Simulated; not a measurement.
The gradient vanishes at this geometry of H4Si (charge +1), reached from a start meant as [SiH4]+.

```xyz
5

Si    -0.0631    -0.4645    -0.3598
H      1.1874     0.8860    -0.2692
H      0.7347     1.1087     0.3352
H     -1.2845     0.3068    -0.6497
H      0.1420    -1.1204     0.9435
```
Charge +1, spin multiplicity 2.

Q: A frequency calculation with frozen-core CCSD(T)/def2-TZVP, unrestricted as run follows. What does it show?

A: Minimum. Modes (cm⁻¹): 264, 642, 688, 806, 876, 1118, 2265, 2333, 3802. At this point <S²> of the reference = 0.75.
